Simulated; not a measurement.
Cm74+, 22 electrons, occupied as [Ar] 3d4. Calculated with a radial shooting solver on a logarithmic mesh with Libxc functionals: scalar-relativistic Kohn-Sham, r2SCAN, spin-polarised, spherical densities, finite nucleus; open shells are filled with parallel spins first (spin-orbit coupling, left out, can overturn this in heavy ions); meta-GGA in the generalised Kohn-Sham scheme; Fermi nuclear charge, rms radius 5.8153 fm.

Normalised radial functions P(r) = r R(r), r in bohr:

```
   r/bohr * 2p down, o 3d up (the largest magnitude, 4.31, reaches the edge; | marks zero, & curves that meet)
 0.000803 &
 0.000891 &
0.0009887 o*
 0.001106 o*
 0.001227 o*
 0.001373 o*
 0.001523 o*
 0.001703 o*
  0.00189 o *
 0.002097 o *
 0.002346 o *
 0.002603 o  *
 0.002911 o  *
  0.00323 o   *
 0.003585 o   *
 0.004009 o    *
 0.004449 o     *
 0.004976 o      *
 0.005521 o       *
 0.006127 o         *
 0.006853 o          *
 0.007604 o            *
 0.008505 o              *
 0.009437 |o                *
  0.01056 |o                  *
  0.01171 |o                     *
    0.013 |o                        *
  0.01454 | o                           *
  0.01613 | o                              *
  0.01804 |  o                                 *
  0.02002 |   o                                   *
  0.02221 |    o                                      *
  0.02484 |     o                                        *
  0.02757 |       o                                         *
  0.03083 |        o                                           *
  0.03421 |          o                                          *
  0.03827 |             o                                        *
  0.04246 |                o                                     *
  0.04712 |                   o                                *
   0.0527 |                      o                          *
  0.05848 |                         o                    *
  0.06541 |                             o           *
  0.07258 |                                o  *
  0.08053 |                             *    o
  0.09007 |                       *            o
  0.09995 |                  *                  o
   0.1118 |            *                        o
    0.124 |        *                          o
   0.1376 |     *                           o
    0.154 |   *                         o
   0.1708 | *                      o
   0.1911 |*                  o
    0.212 |*             o
   0.2371 *          o
   0.2631 *      o
    0.292 *    o
   0.3266 * o
   0.3624 *o
   0.4053 *o
   0.4497 &
```

2p down: eigenvalue -25912 eV, 0 radial nodes, <r> = 0.0502 bohr, 90 % of the charge inside 0.0822 bohr. 3d up: eigenvalue -9428.9 eV, 0 radial nodes, <r> = 0.122 bohr, 90 % of the charge inside 0.187 bohr.

Time and hardware: the calculation behind this took 0.11 s on one thread (processor not recorded).
